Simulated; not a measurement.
Species: Er XXVII. Configuration: [Ar] 3d10 4s2 4p5.75 4d6.25 (fractional occupations, a model configuration). Calculated with a radial shooting solver on a logarithmic mesh with Libxc functionals: Dirac Kohn-Sham, LDA (Slater exchange, Perdew-Wang correlation), spin-unpolarised, spherical densities, finite nucleus; open shells fill j = l - 1/2 first; Fermi nuclear charge, rms radius 5.2516 fm.

Radial electron density D(r) = 4 pi r^2 rho(r):

| r (bohr) | D(r) (e/bohr) |
|---|---|
| 0.001198 | 7.184 |
| 0.001535 | 10.56 |
| 0.001952 | 15.14 |
| 0.002501 | 21.62 |
| 0.003179 | 29.91 |
| 0.004074 | 40.74 |
| 0.005221 | 53.65 |
| 0.006637 | 67.23 |
| 0.008505 | 80.55 |
| 0.01081 | 90.23 |
| 0.01385 | 94.31 |
| 0.01761 | 91.83 |
| 0.02257 | 85.82 |
| 0.02892 | 83.77 |
| 0.03677 | 92.22 |
| 0.04712 | 109.7 |
| 0.0599 | 121.6 |
| 0.07676 | 114.7 |
| 0.09758 | 97.39 |
| 0.125 | 94.01 |
| 0.1602 | 106.4 |
| 0.2037 | 99.11 |
| 0.261 | 62.78 |
| 0.3318 | 40.10 |
| 0.4252 | 41.70 |
| 0.5406 | 34.46 |
| 0.6927 | 14.36 |
| 0.8877 | 2.629 |
| 1.128 | 0.2022 |
| 1.446 | 0.004490 |

D(r) has 4 maxima, at r = 0.0141, 0.0628, 0.172, 0.439 bohr, and minima at 0.0271, 0.115, 0.354 bohr, inside which lie 2.01, 11.19, 29.24 electrons.

The run behind this took 0.14 s of wall time on one thread of Arm Neoverse N1. The host was shared, so the time is rough.
